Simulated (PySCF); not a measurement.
Isomers of CH11PSSi3, one GFN2-xTB conformer each. Single-point energies are computed at PBE0/pcSseg-1 (PySCF, gas phase, no added dispersion term), electronic only.

Problem. Rank them by PBE0/pcSseg-1 energy, lowest first (kcal/mol).
A. `[CH3:1][S:2][Si@@H:3]([SiH3:4])[SiH2:5][PH2:6]` with C1–S2–Si3–Si4 57°, S2–Si3–Si5–P6 -174°, Si3–Si5–P6–H 176° and 83°
B. `[CH3:1][S:2][SiH2:3][PH:4][SiH2:5][SiH3:6]` with C1–S2–Si3–P4 43°, S2–Si3–P4–Si5 170°, Si3–P4–Si5–Si6 78°
C. `[CH3:1][S:2][SiH2:3][P:4]([SiH3:5])[SiH3:6]` with C1–S2–Si3–P4 -41°, S2–Si3–P4–Si5 -169°

Solution. C (0.0), B (6.1), A (12.9).

As drawn, the highest has an Si–Si bond, which the lowest lacks. GFN2-xTB itself gives, in the same order: 0.0, 16.0, 27.8. Both levels put the same isomer lowest; measured from each level's own lowest isomer, the values differ by up to 14.9 kcal/mol (CS[Si@@H]([SiH3])[SiH2]P: 27.8 against 12.9).

Problem. Which frontier levels, dipoles and rotational constants go with these structures?

Solution. 
```tsv
SMILES	HOMO (eV, PBE0/pcSseg-1)	LUMO (eV)	dipole (D)	A, B, C (MHz)
CS[SiH2]P([SiH3])[SiH3]	-6.84	-0.42	1.27	1803, 743.8, 619.7
CS[SiH2]P[SiH2][SiH3]	-6.82	-0.47	1.47	2540, 492.1, 476.9
CS[Si@@H]([SiH3])[SiH2]P	-6.75	-1.01	0.92	1736, 656.8, 504.1
```

Cost: 3 timed runs behind this (PBE0/pcSseg-1 NMR shielding; inputs of 17 atoms) took 24 to 59 s of wall time each, on one thread of Arm Neoverse N1 or Intel Xeon 6975P-C. The hosts were shared with other jobs, which can slow a run.
